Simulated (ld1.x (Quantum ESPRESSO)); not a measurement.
**Plane-wave convergence, TM potential for actinium**

| Quantity | Value |
| --- | --- |
| Element | actinium |
| Generator | ld1.x (Quantum ESPRESSO) 7.5 |
| Type | norm-conserving Troullier–Martins (Kleinman–Bylander form) |
| Functional | PBE |
| Relativity | scalar-relativistic |
| Frozen core | [Xe] 4f14 5d10 |
| Valence charge | 11 |
| Reference configuration | 5f0 6s2 6p6 6d1 7s0.5 7p0 (charge +1.5) |
| Partial waves | 6s (bound): rc 2.20 bohr; 6p (bound): rc 1.75 bohr; 5f (bound, empty): rc 2.15 bohr; 6d (bound): rc 2.80 bohr |
| Local potential | the d channel |
| Core correction | none |

Occupied shells without a wave of their own: 7s. They enter only through the test configuration that unscreens the potential.

The pseudo-atom Hamiltonian at the reference potential is diagonalised in spherical Bessel functions j_l(qr) that vanish at 20 bohr, with q² up to the cutoff. All-electron valence levels (Ry): 6s -3.6470, 7s -0.8254, 6p -2.1378, 7p -0.5388, 5f -0.6440, 6d -0.7586.

Task: How do the lowest levels (Ry) of each channel move with the cutoff, and are there ghosts?

Result:

```csv
cutoff (Ry),s #1,s #2,p #1,p #2,f #1,d #1,d #2,Σ f·Δε (mRy)
8,-3.5249,-0.8632,-2.0714,-0.5349,-0.2314,-0.7576,-0.2678,646.8
15,-3.6317,-0.8683,-2.1186,-0.5388,-0.2412,-0.7583,-0.2680,146.5
25,-3.6385,-0.8688,-2.1338,-0.5406,-0.3003,-0.7586,-0.2681,41.2
45,-3.6465,-0.8691,-2.1375,-0.5410,-0.6178,-0.7586,-0.2681,3.0
60,-3.6470,-0.8692,-2.1376,-0.5410,-0.6424,-0.7586,-0.2681,1.5
90,-3.6470,-0.8692,-2.1378,-0.5410,-0.6439,-0.7586,-0.2681,0.2
400,-3.6470,-0.8692,-2.1378,-0.5410,-0.6440,-0.7586,-0.2681,0.0
```

Result: no extra level below or beside the all-electron valence levels (s, p, f, d tested); 10 mRy is reached at 40 Ry and 1 mRy at 70 Ry.

The potential misses its own reference levels by up to 0.6 eV. 1 of 7 tests not solved or not reliable.

The calculation behind this took 6.1 s of wall time on one thread (processor not recorded).
